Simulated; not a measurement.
Results of a calculation; reference values are marked as such.
The francium ion Fr2+ inside a hard spherical wall (all orbitals vanish at R), configuration held at [Hg] 6p5 and not refilled when levels cross. Code: a radial shooting solver on a logarithmic mesh with Libxc functionals. Model: scalar-relativistic Kohn-Sham, PBE, spin-polarised, spherical densities, finite nucleus; open shells are filled with parallel spins first (spin-orbit coupling, left out, can overturn this in heavy ions); Fermi nuclear charge, rms radius 5.6951 fm. Eigenvalues in eV for spin up, with the zero of energy where the potential of the charges vanishes at infinity; a dash marks a level that is unbound or too diffuse for the functional's potential to be trusted. A positive occupied level is held by the wall or, in an anion where self-interaction has pushed it up, behind a barrier. The pressure on the wall is -dE/dV.

| R (bohr) | E (hartree) | kinetic (hartree) | e(5p) | e(5d) | e(6s) | e(6p) | e(7s, empty) | e(6d, empty) | pressure (GPa) |
|---|---|---|---|---|---|---|---|---|---|
| free | -24247.4488 | 27891.370 | -159.76 | -73.786 | -44.126 | -27.160 | -12.265 | -11.410 | 0 |
| 20 | -24247.4488 | 27891.370 | -159.76 | -73.786 | -44.126 | -27.160 | -12.265 | -11.410 | < 0.0001 |
| 15 | -24247.4488 | 27891.370 | -159.76 | -73.786 | -44.126 | -27.160 | -12.264 | -11.410 | < 0.0001 |
| 12 | -24247.4488 | 27891.370 | -159.76 | -73.786 | -44.126 | -27.160 | -12.264 | -11.410 | < 0.0001 |
| 10 | -24247.4488 | 27891.370 | -159.76 | -73.786 | -44.126 | -27.160 | -12.256 | -11.407 | < 0.0001 |
| 5 | -24247.4244 | 27891.613 | -159.19 | -73.235 | -43.683 | -26.673 | -7.359 | -9.338 | 4.96 |
| 4 | -24247.2423 | 27892.927 | -156.91 | -71.053 | -41.913 | -24.453 | 3.864 | -4.164 | 63.3 |
| 3 | -24245.7452 | 27900.963 | -147.87 | -62.599 | -33.582 | -12.866 | 45.801 | 16.472 | 952 |
| 2 | -24230.0028 | 27966.944 | -109.89 | -25.484 | 25.696 | 65.824 | 248.46 | 126.02 | 26500 |
| 1.5 | -24176.1877 | 28156.424 | -40.755 | 53.636 | 192.63 | 265.24 | 655.83 | 358.70 | 227000 |

Run times: 10 timed runs behind this needed 0.35 to 0.4 s of wall time each (median 0.38 s), on one thread (processor not recorded).
